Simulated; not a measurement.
The numbers below are computed, except where a source is named.
Question: These are the eigenvalues of the occupied orbitals of an atom or ion with whole-number occupations (hartree). Code: a radial shooting solver on a logarithmic mesh with Libxc functionals. Model: scalar-relativistic Kohn-Sham, OLYP, spin-polarised, spherical densities, finite nucleus; Fermi nuclear charge, rms radius of each element as measured or else 0.836 A^(1/3) + 0.57 fm.

1s: -3825.978
2s: -703.5638
2p: -593.2383
3s: -174.6081
3p: -143.5934
3d: -114.7712
4s: -42.85797
4p: -32.70035
4d: -21.83504
4f: -10.08146
5s: -8.92816
5p: -5.89001
5d: -2.56238
6s: -1.28892
6p: -0.61108
7s: -0.10871

Which element is it, and in what charge state? The configuration may be excited. Open shells, if any, are filled with parallel spins first.

Answer: Z = 88, radium, charge 0: Ra in [Rn] 7s2. The list shows which subshells hold electrons but not how many an open one holds; the 1s level, -3826 hartree, gives Z - s = 87.5 by -(Z - s)^2/2, which with screening and relativity narrows Z to a few neighbours, and the depths of the outer levels then fix element, charge and occupations together.

The calculation behind this took 0.27 s of wall time on one thread (processor not recorded).
